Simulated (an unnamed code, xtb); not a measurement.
# Isomers of C3H6BBrO in order of energy

3 gas-phase structures of C3H6BBrO, from a drawn sample of its isomers (lower ones may exist). Each was relaxed with GFN2-xTB:

A. `B[C@@H]1OC[C@@H]1Br`, a singlet
B. a singlet given by its coordinates
C. `B[C@@H]1OC[C@H]1Br`, a singlet

B (Å):

```xyz
12

C    -0.8960   -1.1445    0.5015
C    -1.4223    0.0231   -0.3098
C    -0.3836   -1.6860   -0.8186
B    -1.3903   -1.8343    1.8066
Br    0.4852   -0.7210    1.9007
O    -0.9925   -0.6007   -1.5224
H    -1.1512   -2.9701    1.9633
H    -2.1789   -1.2779    2.4697
H    -2.5093    0.1489   -0.2705
H    -0.9380    0.9930   -0.1595
H     0.7012   -1.7037   -0.9620
H    -0.8046   -2.6553   -1.1052
```

Close contacts (Å): C1–C2 1.52, C1–C3 1.52, C1–B4 1.56, C1–Br5 2.01, C2–O6 1.43, C3–O6 1.43, B4–Br5 2.18, C2–H9 1.10, C2–H10 1.09, C3–H11 1.09, C3–H12 1.09, B4–H7 1.17, B4–H8 1.17.

Estimate their order in r2SCAN-D4/def2-SVP energy at these geometries, lowest first.

Calculated order at r2SCAN-D4/def2-SVP: B (0.0), A (6.0), C (6.3) kcal/mol. Less than 1 kcal/mol parts A and C, so the order within that pair means little.

Energies above the lowest of each column, in kcal/mol; the last columns are at PBE0-D3(BJ)/def2-SVP geometries:

```csv
structure,GFN2-xTB,HF/STO-3G,r2SCAN-D4/def2-SVP,PBE0-D3(BJ)/def2-SVP,CCSD(T)/def2-SVP + ΔMP2/def2-TZVPP
B,0.0,0.0,0.0,0.0,0.0
A,6.7,3.5,6.0,6.0,5.3
C,6.5,3.4,6.3,6.7,5.8
```

Every level run on B puts it lowest or level with the lowest. Flexible structures stand in one conformer each, not always the lowest. ΔMP2 is the change of the MP2 energy from the smaller to the larger basis.

Programs: unnamed code, xtb 6.7.1.

Wall-clock times with 12 atoms in the input: unnamed code (15 runs), 0.46 to 69 s each. They ran on 2 threads of Intel Xeon Platinum 8259CL (Skylake/Cascade Lake). The times give a sense of scale. The hosts were shared, so the times are rough. The unnamed code was a development build.
